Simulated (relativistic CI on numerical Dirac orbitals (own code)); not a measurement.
Calculated at this level of theory: Dirac-Coulomb-Breit CI, orbitals from a KLI potential per configuration, a model potential for QED, unscaled Slater integrals (own radial code, finite nucleus).

CI space: 1s2, 1s.2s, 1s.2p, 1s.3s, 1s.3p, 1s.3d, 1s.4s, 1s.4p, 1s.4d, 1s.4f, 1s.5s, 1s.5p, 1s.5d, 1s.5f, 1s.5g, 1s.6s, 1s.6p, 1s.6d, 2s2. Levels of other configurations are missing.

At this charge energies of transitions that change n are usually good to better than 1 %, and those within a shell (Δn = 0) to a few per cent.

Outline of the computed level scheme of Fm XCIX. Lowest level of each configuration: 1s2 1S_0 at 0 eV; 1s.2s 3S_1 at 116856 eV; 1s.2p 3P°_1 at 116997 eV; 1s.3s 3S_1 at 140629 eV; 1s.3p 3P°_1 at 140662 eV; 1s.3d 3D_2 at 142648 eV; 1s.4s 3S_1 at 148624 eV; 1s.4p 3P°_1 at 148636 eV; 1s.4d 3D_2 at 149461 eV.

Some strong electric-dipole decays among the lowest 27 levels: 1s.2p 1P°_1 → 1s2 1S_0 (6.8e+16 s⁻¹); 1s.2p 3P°_1 → 1s2 1S_0 (4.3e+16 s⁻¹); 1s.3p 1P°_1 → 1s2 1S_0 (2.0e+16 s⁻¹); 1s.3p 3P°_1 → 1s2 1S_0 (9.0e+15 s⁻¹); 1s.4p 1P°_1 → 1s2 1S_0 (8.4e+15 s⁻¹); 1s.3d 3D_2 → 1s.2p 3P°_1 (6.4e+15 s⁻¹); 1s.3d 3D_3 → 1s.2p 3P°_2 (6.1e+15 s⁻¹); 1s.3d 1D_2 → 1s.2p 1P°_1 (5.4e+15 s⁻¹).

LS names give the leading component of a level, which can be under half, so a name can repeat, a term be missing and a line seem to break the LS rules.

A run of the calculation behind this took 1.9 s of wall time on one thread (processor not recorded).
